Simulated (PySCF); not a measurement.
C₂H₆ClNSi₂, SMILES [SiH2](Cl)C#C[SiH2]N. Atoms are numbered in the order given.

```xyz
12

Si     1.9181    -0.4066     0.9766
Cl     2.9099    -0.4178    -0.8516
C      0.1417    -0.0867     0.7053
C     -1.0523     0.1278     0.5277
Si    -2.8482     0.4570     0.1938
N     -3.2389     0.6884    -1.4741
H      2.5037     0.6671     1.8170
H      2.1022    -1.7342     1.6137
H     -3.2051     1.6936     0.9377
H     -3.6029    -0.7213     0.6956
H     -2.9194     1.5316    -1.9432
H     -3.1894    -0.1054    -2.1070
```

Geometry: B3LYP-D3(BJ)/def2-SVP. This is a generated structure with no PubChem entry under its InChIKey; it may be hypothetical. The values are those of a single conformer.

All values below come from PBE/def2-TZVP (PySCF).

ESP charges are fitted to the potential on shells at 1.4 to 2.0 van der Waals radii. Atomic charges (e):

| atom | IAO | ESP fit | Mulliken | meta-Löwdin |
|---|---|---|---|---|
| Si1 | 0.79 | 0.08 | 0.36 | 0.65 |
| Cl2 | -0.30 | -0.11 | -0.23 | -0.28 |
| C3 | -0.33 | [?] | -0.15 | -0.28 |
| C4 | -0.31 | -0.39 | -0.12 | -0.26 |
| Si5 | 0.88 | [?] | 0.31 | 0.71 |
| N6 | -0.83 | [?] | -0.57 | -0.70 |
| H7 | -0.11 | 0.02 | -0.01 | -0.08 |
| H8 | -0.11 | 0.02 | -0.01 | -0.08 |
| H9 | -0.12 | -0.10 | -0.02 | -0.09 |
| H10 | -0.12 | -0.10 | -0.02 | -0.09 |
| H11 | 0.27 | [?] | 0.23 | 0.24 |
| H12 | 0.27 | [?] | 0.23 | 0.24 |

### Question
Fill in the missing entries. (Estimate from the structure and the level; the computed values follow.)

### Answer

- C3, ESP fit: 0.06
- Si5, ESP fit: 0.73
- N6, ESP fit: -1.04
- H11, ESP fit: 0.41
- H12, ESP fit: 0.41

### Question
Give the Mayer and Wiberg (Löwdin basis) orders of the bonds. (Estimate from the structure and the level; the computed values follow.)

### Answer

```csv
bond,Mayer,Wiberg
Si1–Cl2,1.17,1.82
Si1–C3,1.03,1.23
C3–C4,2.56,2.80
C4–Si5,0.93,1.16
Si5–N6,1.23,1.56
Si1–H7,0.92,0.92
Si1–H8,0.92,0.92
Si5–H9,0.94,0.91
Si5–H10,0.94,0.91
N6–H11,0.91,0.95
N6–H12,0.91,0.95
```
